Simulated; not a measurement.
Geometry optimisation, DFT PBEsol, scalar-relativistic, plane waves, PAW.

input.yaml

```yaml
crystal:
  lattice:
    - [8.591347, 0.0, 0.0]
    - [4.295674, 7.440325, 0.0]
    - [0.0, 0.0, 15.676537]
  atoms:
    - { symbol: Al, position: [0.1111111, 0.1111111, 0.0637896] }
    - { symbol: Al, position: [0.4444444, 0.1111111, 0.0637896] }
    - { symbol: Al, position: [0.7777778, 0.1111111, 0.0637896] }
    - { symbol: Al, position: [0.1111111, 0.4444444, 0.0637896] }
    - { symbol: Al, position: [0.4444444, 0.4444444, 0.0637896] }
    - { symbol: Al, position: [0.7777778, 0.4444444, 0.0637896] }
    - { symbol: Al, position: [0.1111111, 0.7777778, 0.0637896] }
    - { symbol: Al, position: [0.4444444, 0.7777778, 0.0637896] }
    - { symbol: Al, position: [0.7777778, 0.7777778, 0.0637896] }
    - { symbol: Al, position: [-0.1111111, 0.2222222, 0.2129468] }
    - { symbol: Al, position: [0.2222222, 0.2222222, 0.2129468] }
    - { symbol: Al, position: [0.5555556, 0.2222222, 0.2129468] }
    - { symbol: Al, position: [-0.1111111, 0.5555556, 0.2129468] }
    - { symbol: Al, position: [0.2222222, 0.5555556, 0.2129468] }
    - { symbol: Al, position: [0.5555556, 0.5555556, 0.2129468] }
    - { symbol: Al, position: [-0.1111111, 0.8888889, 0.2129468] }
    - { symbol: Al, position: [0.2222222, 0.8888889, 0.2129468] }
    - { symbol: Al, position: [0.5555556, 0.8888889, 0.2129468] }
    - { symbol: Al, position: [0.0, 0.0, 0.362104] }
    - { symbol: Al, position: [0.3333333, 0.0, 0.362104] }
    - { symbol: Al, position: [0.6666667, 0.0, 0.362104] }
    - { symbol: Al, position: [0.0, 0.3333333, 0.362104] }
    - { symbol: Al, position: [0.3333333, 0.3333333, 0.362104] }
    - { symbol: Al, position: [0.6666667, 0.3333333, 0.362104] }
    - { symbol: Al, position: [0.0, 0.6666667, 0.362104] }
    - { symbol: Al, position: [0.3333333, 0.6666667, 0.362104] }
    - { symbol: Al, position: [0.6666667, 0.6666667, 0.362104] }
    - { symbol: Al, position: [0.8329694, -0.0054747, 0.4915969] }
basis:
  ecutwfc: 420.0
kpoints:
  mp_grid: { grid: [2, 2, 1] }
hamiltonian:
  xc: pbesol
  pseudopotentials: { kind: paw, paw: { folder: soft_1 } }
scf:
  occupations: { method: gaussian, width: 0.05 }
  lower_state_search: "off"
relax:
  f_tol: 0.03
  max_steps: 60
  adjacent_minimum: "off"
  constraints: [{ sites: [0, 1, 2, 3, 4, 5, 6, 7, 8] }]
```

Command:

```bash
$ dft run input.yaml --threads 2 --pin off --max-ram 5120MiB --backend cpu --events-out ev --progress --plain --runs-dir out
```

Problem. Where does it end, and by what steps?

Solution. The run converged. Limits of this set-up: coarse k mesh, thin slab, slab without dipole correction, PAW files made for another functional, a typed lattice constant that wasn't relaxed here. After 4 steps the energy has fallen by 0.282 eV; Al24 moved furthest, 0.27 Å. Joined: Al25–Al28 (3.17 → 2.84 Å).

```
step  energy less start (eV)  largest force component (eV/Å)  accepted
   0                  0.0000                           0.888       yes
   1                 -0.2186                           0.196       yes
   2                 -0.2670                           0.137       yes
   3                 -0.2810                           0.036       yes
   4                 -0.2820                           0.013       yes
```

```xyz
28
Lattice="8.5913 0.0000 0.0000 4.2957 7.4403 0.0000 0.0000 0.0000 15.6765" Properties=species:S:1:pos:R:3
Al 1.432 0.827 1.000
Al 4.296 0.827 1.000
Al 7.159 0.827 1.000
Al 2.864 3.307 1.000
Al 5.728 3.307 1.000
Al 8.591 3.307 1.000
Al 4.296 5.787 1.000
Al 7.159 5.787 1.000
Al 10.023 5.787 1.000
Al 0.008 1.668 3.373
Al 2.864 1.698 3.361
Al 5.720 1.668 3.373
Al 1.441 4.169 3.402
Al 4.286 4.169 3.402
Al 7.159 4.116 3.341
Al 2.864 6.633 3.359
Al 5.745 6.621 3.341
Al 8.574 6.621 3.341
Al 0.203 0.015 5.638
Al 2.864 -0.001 5.727
Al 5.525 0.015 5.637
Al 1.476 2.543 5.759
Al 4.252 2.543 5.759
Al 7.160 2.317 5.889
Al 2.864 5.090 5.845
Al 5.784 4.878 5.761
Al 8.535 4.879 5.761
Al 7.159 -0.175 7.671
```

Whether the end is a true minimum wasn't checked by a vibrational analysis.

Time of the run: 69 s on 2 threads of Intel(R) Xeon(R) Processor @ 2.50GHz (Skylake/Cascade Lake), on a shared host, peak memory 1.4 GiB.
